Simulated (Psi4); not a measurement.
C₂H₉FGaN (SMILES CNC.[F][GaH2]), singlet, geometry from GFN2-xTB (such geometries of metal compounds can be far from the true shape), atoms displaced at random by about 0.03 Å a coordinate; Psi4 with PBE/STO-3G, gradient.

Input for Psi4:
```
memory 2 GB

molecule mol {
0 1
Ga    0.776645    0.595738    0.161056
H     2.006009   -0.194429    0.594871
H     0.669682    1.556787   -1.117912
F    -0.149656    1.229945    1.436046
C    -0.245930   -2.160057   -0.778462
N    -0.705659   -0.901450   -0.254749
C    -1.865087   -0.333763   -0.869621
H    -1.017511   -2.920590   -0.942483
H     0.072058   -1.957676   -1.812053
H     0.584480   -2.514828   -0.258904
H    -1.003653   -1.159938    0.744139
H    -2.707849   -1.001038   -0.933307
H    -1.492895   -0.107804   -1.921685
H    -2.142452    0.552642   -0.360935
symmetry c1
no_reorient
no_com
}

set {
  basis sto-3g
  reference rks
}

gradient('pbe')
print_variables()
```

Output, abridged:

```
gradient() will perform analytic gradient computation.

   => Loading Basis Set <=

    Name: STO-3G
    Role: ORBITAL
    Keyword: BASIS

         ---------------------------------------------------------
                                   SCF
               by Justin Turney, Rob Parrish, Andy Simmonett
                          and Daniel G. A. Smith
                              RKS Reference
         ---------------------------------------------------------

  ==> Geometry <==

    Molecular point group: c1
    Full point group: C1

    Geometry (in Angstrom), charge = 0, multiplicity = 1:

       Center              X                  Y                   Z               Mass
    ------------   -----------------  -----------------  -----------------  -----------------
         GA           0.776645000000     0.595738000000     0.161056000000    68.925573500000
         H            2.006009000000    -0.194429000000     0.594871000000     1.007825032230
         H            0.669682000000     1.556787000000    -1.117912000000     1.007825032230
         F           -0.149656000000     1.229945000000     1.436046000000    18.998403162730
         C           -0.245930000000    -2.160057000000    -0.778462000000    12.000000000000
         N           -0.705659000000    -0.901450000000    -0.254749000000    14.003074004430
         C           -1.865087000000    -0.333763000000    -0.869621000000    12.000000000000
         H           -1.017511000000    -2.920590000000    -0.942483000000     1.007825032230
         H            0.072058000000    -1.957676000000    -1.812053000000     1.007825032230
         H            0.584480000000    -2.514828000000    -0.258904000000     1.007825032230
         H           -1.003653000000    -1.159938000000     0.744139000000     1.007825032230
         H           -2.707849000000    -1.001038000000    -0.933307000000     1.007825032230
         H           -1.492895000000    -0.107804000000    -1.921685000000     1.007825032230
         H           -2.142452000000     0.552642000000    -0.360935000000     1.007825032230

  Running in c1 symmetry.

  Rotational constants: A =      0.16806  B =      0.06651  C =      0.05581 [cm^-1]
  Rotational constants: A =   5038.44098  B =   1993.77111  C =   1673.06531 [MHz]
  Nuclear repulsion =  395.195781033883350

  Charge       = 0
  Multiplicity = 1
  Electrons    = 68
  Nalpha       = 34
  Nbeta        = 34

  ==> Algorithm <==

  SCF Algorithm Type is DF.
  DIIS enabled.
  MOM disabled.
  Fractional occupation disabled.
  Guess Type is SAD.
  Energy threshold   = 1.00e-08
  Density threshold  = 1.00e-08
  Integral threshold = 1.00e-12

  ==> Primary Basis <==

  Basis Set: STO-3G
    Blend: STO-3G
    Number of shells: 29
    Number of basis functions: 47
    Number of Cartesian functions: 48
    Spherical Harmonics?: true
    Max angular momentum: 2

  ==> DFT Potential <==

   => LibXC <=

    Version 7.1.2
    S. Lehtola, C. Steigemann, M. J. T. Oliveira, and M. A. L. Marques,  SoftwareX 7, 1–5 (2018) (10.1016/j.softx.2017.11.002)

   => Composite Functional: PBE <=

    PBE GGA Exchange-Correlation Functional

    J.P. Perdew et. al., Phys. Rev. Lett., 77(18), 3865-3868, 1996

    Deriv               =              1
    GGA                 =           TRUE
    Meta                =          FALSE

    Exchange Hybrid     =          FALSE
    MP2 Hybrid          =          FALSE

   => Exchange Functionals <=

    1.0000     XC_GGA_X_PBE

   => Correlation Functionals <=

    1.0000     XC_GGA_C_PBE

   => LibXC Density Thresholds  <==

    XC_GGA_C_PBE:  1.00E-12
    XC_GGA_X_PBE:  1.00E-15

   => Molecular Quadrature <=

    Radial Scheme          =       TREUTLER
    Pruning Scheme         =           NONE
    Nuclear Scheme         =       TREUTLER

    Blocking Scheme        =         OCTREE
    BS radius alpha        =              1
    Pruning alpha          =              1
    Radial Points          =             75
[...]
  @DF-RKS Final Energy: -2134.69109352546866
    Total Energy =                      -2134.6910935254686592
[...]
         H            0.584480000000    -2.514828000000    -0.258904000000     1.007825032230
         H           -1.003653000000    -1.159938000000     0.744139000000     1.007825032230
         H           -2.707849000000    -1.001038000000    -0.933307000000     1.007825032230
         H           -1.492895000000    -0.107804000000    -1.921685000000     1.007825032230
         H           -2.142452000000     0.552642000000    -0.360935000000     1.007825032230

  Nuclear repulsion =  395.195781033883350

  ==> Basis Set <==

  Basis Set: STO-3G
    Blend: STO-3G
    Number of shells: 29
    Number of basis functions: 47
    Number of Cartesian functions: 48
    Spherical Harmonics?: true
    Max angular momentum: 2

  ==> DFJKGrad: Density-Fitted SCF Gradients <==

    Gradient:                    1
    J tasked:                  Yes
    K tasked:                   No
    wK tasked:                  No
    Integrals threads:           1
    Schwarz Cutoff:          1E-12
    Fitting Condition:       1E-10

   => Auxiliary Basis Set <=

  Basis Set: (STO-3G AUX)
    Blend: DEF2-UNIVERSAL-JKFIT
    Number of shells: 214
    Number of basis functions: 732
    Number of Cartesian functions: 915
    Spherical Harmonics?: true
    Max angular momentum: 5

  ==> DFT Potential <==

   => LibXC <=

    Version 7.1.2
    S. Lehtola, C. Steigemann, M. J. T. Oliveira, and M. A. L. Marques,  SoftwareX 7, 1–5 (2018) (10.1016/j.softx.2017.11.002)

   => Composite Functional: PBE <=

    PBE GGA Exchange-Correlation Functional

    J.P. Perdew et. al., Phys. Rev. Lett., 77(18), 3865-3868, 1996

    Deriv               =              1
    GGA                 =           TRUE
    Meta                =          FALSE

    Exchange Hybrid     =          FALSE
    MP2 Hybrid          =          FALSE

   => Exchange Functionals <=

    1.0000     XC_GGA_X_PBE

   => Correlation Functionals <=

    1.0000     XC_GGA_C_PBE

   => LibXC Density Thresholds  <==

    XC_GGA_C_PBE:  1.00E-12
    XC_GGA_X_PBE:  1.00E-15

   => Molecular Quadrature <=

    Radial Scheme          =       TREUTLER
    Pruning Scheme         =           NONE
    Nuclear Scheme         =       TREUTLER

    Blocking Scheme        =         OCTREE
    BS radius alpha        =              1
    Pruning alpha          =              1
    Radial Points          =             75
    Spherical Points       =            302
    Total Points           =         296706
    Total Blocks           =           2241
    Max Points             =            256
    Max Functions          =             44
    Weights Tolerance      =       1.00E-15

  -Total Gradient:
     Atom            X                  Y                   Z
    ------   -----------------  -----------------  -----------------
       1       -0.049505096401    -0.029945494824     0.005189601821
       2        0.055448999942    -0.021445623446     0.014963540047
       3        0.008297389219     0.040043396086    -0.046571026105
       4       -0.013002622969     0.019725559331     0.032017692589
       5        0.016466709774     0.019007619915     0.086840820864
       6       -0.032368764966    -0.019282909677    -0.105517419748
       7        0.006467450097    -0.006847672973     0.085902927418
       8        0.012871306368     0.009473985756    -0.014630711047
       9       -0.010885464075    -0.002029468962     0.007293336561
      10       -0.042063110638     0.020320835552    -0.034185959574
      11       -0.001538787621    -0.007921049580     0.001552871199
      12        0.021662524450     0.019902205219     0.000760541043
      13        0.018907971002    -0.004613168392    -0.015449772755
      14        0.008953990422    -0.036628264224    -0.018146584305

  Variable Map:
  ----------------------------------------------------------------------------
[...]
  Array Variable Map:
  ----------------------------------------------------------------------------
[...]
[...]
```
